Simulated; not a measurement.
A set of 12 reactions (redistribution), with CCSD(T)/CBS values in kJ/mol:

```csv
reaction,ΔE
`C[Si](N)(N)F` + `CNBO` → `N[Si](N)(O)F` + `CBNC`,-3.8
`[OH][AlH][CH2][GeH3]` + `OC(F)O[SiH2]F` → `O[CH](F)[GeH3]` + `[OH][AlH][CH2]O[SiH2]F`,129.0
`C[SiH](N)[InH2]` + `CB[SiH2]C` → `N[SiH2][InH2]` + `CB[SiH2]CC`,54.1
`[BH2][Al]([NH2])[SiH3]` + `O[SiH2]O[SiH2]F` → `[NH2][Al]([SiH3])[SiH2]O` + `BO[SiH2]F`,-27.1
`C[SiH]([AlH2])CF` + `CB[SiH3]` → `C[BH][AlH2]` + `C[SiH]([SiH3])CF`,11.0
`C[SiH](F)BN` + `NC([SiH3])S` → `NBC(N)S` + `C[SiH](F)[SiH3]`,-14.4
`O[CH2][GaH][Br]` + `N[SiH](F)S` → `[NH2][GaH][Br]` + `OC[SiH](F)S`,11.3
`[BH2][Al]([NH2])[SiH3]` + `C[SiH](F)[SiH2]Cl` → `F[SiH]([SiH3])[SiH2]Cl` + `[BH2][Al]([CH3])[NH2]`,18.8
`CN([SiH3])P` + `[CH3][Al]([CH3])[NH2]` → `[CH3][Al]([NH2])[SiH3]` + `CN(C)P`,104.7
`[OH][GaH][CH2]S` + `[SiH3]BN[SiH3]` → `[OH][GaH][BH][SiH3]` + `[SiH3]NCS`,207.7
`[BH2][Al]([NH2])[SiH3]` + `CS[SiH2][SiH3]` → `[SiH3][SiH2]S[SiH3]` + `[BH2][Al]([CH3])[NH2]`,-108.0
`[ZnH][S][SiH2][TeH]` + `[NH2][AlH][GaH2]` → `[NH2][AlH][SiH2][TeH]` + `[ZnH][S][GaH2]`,-20.1
```

Calculated with an electronic-structure code (gas phase, PBE0-D4/def2-TZVP geometries, no zero-point term in ΔE). CBS: MP2 limit from def2 TZ/QZ plus the TZ coupled-cluster correction, frozen cores. Functionals use def2-TZVPP. B3LYP here is the variant with VWN-RPA as its local correlation; programs differ in this. def2 core potentials past Kr. For Br, Ga, Ge, In, Te outer-core shells are correlated without core-valence functions, which leaves a few kJ/mol of doubt a bond. Scalar relativity is left out up to krypton. One conformer a species, not always the lowest. Close contacts that the SMILES don't draw, and that count in the energies: Te···Zn 3.02 Å in `[ZnH][S][SiH2][TeH]`.

Q: Give the mean, mean absolute and largest difference (level minus CCSD(T)/CBS, kJ/mol) for: PBE-D4, r2SCAN-D4, B3LYP-D4, ωB97X-V, ωB97M-V, PBE, r2SCAN, PBE0, HF/def2-TZVPP, MP2/def2-TZVPP, SCS-MP2/def2-TZVPP, CCSD(T)/def2-TZVPP, HF/CBS(def2), CCSD/CBS(def2). (Estimate.)

A: The calculation gave: 
```csv
level,mean,mean absolute,largest
PBE-D4,-4.2,8.6,-22.3
r2SCAN-D4,-1.4,3.3,-7.7
B3LYP-D4,-2.4,4.0,-12.1
ωB97X-V,-1.7,3.3,-7.4
ωB97M-V,0.2,2.1,-4.7
PBE,-4.2,9.4,-23.1
r2SCAN,-1.3,3.5,-7.6
PBE0,-2.1,6.0,-17.1
HF/def2-TZVPP,0.4,7.0,-16.7
MP2/def2-TZVPP,1.5,3.8,9.8
SCS-MP2/def2-TZVPP,0.6,2.4,5.1
CCSD(T)/def2-TZVPP,-0.4,2.3,-6.0
HF/CBS(def2),0.6,7.2,-16.7
CCSD/CBS(def2),0.2,1.2,4.1
```

The largest T1 diagnostic in the set is 0.015, for `[ZnH][S][GaH2]` (customary mark 0.02).

CCSD(T)/CBS is a level of theory with its own doubt, and the functionals carry their triple-zeta basis error, so these figures describe this set and don't rank the functionals.

Wall times of runs on species here (6 to 16 atoms): PBE-D4/def2-TZVPP single point (45 runs), 0.95 to 6 s each on 2 to 4 threads, plus one NVIDIA H100 GPU for one of the runs; B3LYP-D4/def2-TZVPP single point (45 runs), 1.3 to 12 s each on 2 to 4 threads, plus one NVIDIA H100 GPU for one of the runs; wB97X-V/def2-TZVPP single point (45 runs), 2.5 to 16 s each on 2 to 4 threads, plus one NVIDIA H100 GPU for one of the runs; B97M-V/def2-TZVPP single point (33 runs), 2.6 to 19 s each on 2 to 4 threads; PBE0-D4/def2-TZVP relaxation (45 runs), 6 s to 2.3 min each on 2 to 4 threads, plus one NVIDIA H100 GPU for one of the runs; PBE0-D4/def2-TZVP vibrational analysis (33 runs), 33 s to 5.2 min each on 2 to 4 threads. They ran on various AMD EPYC, Arm Neoverse and Intel Xeon processors (where recorded). Some hosts and some GPUs were shared, and the program was a development build.
